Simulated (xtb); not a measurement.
Ge(H)(Me)2(OH) (C₂H₈GeO), SMILES [CH3][GeH]([CH3])[OH]. All values are semi-empirical tight-binding results from xtb (GFN2-xTB unless named), good for trends rather than for accurate numbers. Geometry: GFN2-xTB. Other conformers were not sampled.

For metal compounds this method's bond lengths and energies can be far off.

The point group as xtb finds it is Cs and the orbital gap is 8.37 eV. The zero-point energy comes out as 57.3 kcal/mol and the G − E(el) at 298.15 K (modified RRHO) is 37.4 kcal/mol.
